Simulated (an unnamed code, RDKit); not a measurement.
System: C$_{3}$H$_{9}$ClSi, charge 0, multiplicity 1. SMILES: C[Si](C)(C)Cl

Atoms: Si1, Cl2, C3, C4, C5, H6, H7, H8, H9, H10, H11, H12, H13, H14. Bonds: Si1-Cl2, Si1-C3, Si1-C4, Si1-C5, C3-H6, C3-H7, C3-H8, C4-H9, C4-H10, C4-H11, C5-H12, C5-H13, C5-H14.

Optimised bond lengths (Å) and angles (degrees) at several levels: MMFF94 with RDKit; SVWN5/def2-TZVP with the unnamed code; B3LYP-D3(BJ)/def2-TZVP with the unnamed code.

```tsv
coordinate	MMFF94	SVWN5/def2-TZVP	B3LYP-D3(BJ)/def2-TZVP
Si1-Cl2	2.058	2.072	[?]
Si1-C3	1.859	1.849	[?]
C3-H6	1.094	1.101	[?]
C3-H8	1.094	1.103	[?]
Cl2-Si1-C3	107.9	107.1	[?]
C3-Si1-C4	111.0	111.7	[?]
Si1-C3-H6	111.1	110.9	[?]
Si1-C3-H8	110.9	110.6	[?]
H6-C3-H7	107.9	108.0	[?]
```

What belongs in the gaps?


- Si1-Cl2, B3LYP-D3(BJ)/def2-TZVP: 2.092
- Si1-C3, B3LYP-D3(BJ)/def2-TZVP: 1.866
- C3-H6, B3LYP-D3(BJ)/def2-TZVP: 1.091
- C3-H8, B3LYP-D3(BJ)/def2-TZVP: 1.093
- Cl2-Si1-C3, B3LYP-D3(BJ)/def2-TZVP: 107.4
- C3-Si1-C4, B3LYP-D3(BJ)/def2-TZVP: 111.5
- Si1-C3-H6, B3LYP-D3(BJ)/def2-TZVP: 111.0
- Si1-C3-H8, B3LYP-D3(BJ)/def2-TZVP: 110.4
- H6-C3-H7, B3LYP-D3(BJ)/def2-TZVP: 108.1
